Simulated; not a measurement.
Kinetic energies: the exact non-interacting value of the Kohn-Sham orbitals and orbital-free approximations, as 100 (|E| - |E exact|)/|E exact|, negative where the magnitude is too small. Species: Rg [Rn] 5f14 6d10 7s1; Al+ [Ne] 3s2; Zn [Ar] 3d10 4s2. Method: non-relativistic Kohn-Sham, exchange-only B88, spin-polarised, spherical densities, point nucleus; computed with a radial shooting solver on a logarithmic mesh with Libxc functionals. Every spin shell is full or empty, so the densities are truly spherical. Functionals are evaluated on that one density, not self-consistently.

\begin{tabular}{lrrr}
functional & Rg & Al+ & Zn \\ \hline
exact (hartree) & 40076.4 & 241.686 & 1778.12 \\
Thomas-Fermi & -4.14 & -7.73 & -6.36 \\
von Weizsacker & -68.31 & -35.24 & -50.66 \\
TF + vW & +27.55 & +57.03 & +42.98 \\
TF + vW/9 & -0.62 & -0.54 & -0.88 \\
TF + vW/5 & +2.20 & +5.22 & +3.51 \\
LC94 & +0.04 & +0.12 & -0.11 \\
APBEK & +0.05 & +0.25 & -0.02 \\
revAPBEK & +0.17 & +0.66 & +0.22 \\
Perdew 92 & -0.61 & -0.52 & -0.86 \\
Thakkar & -0.86 & -0.02 & -0.56 \\
Pearson & -0.74 & -1.85 & -1.29 \\
LKT & +14.08 & +33.15 & +23.32 \\
PG1 & +10.94 & +27.01 & +18.46 \\
DePristo-Kress & -0.20 & -0.04 & -0.20 \\
Ernzerhof & -0.45 & +0.18 & -0.49 \\
\end{tabular}

Run times: 3 timed runs behind this needed 0.17 to 0.53 s of wall time each, on one thread (processor not recorded).
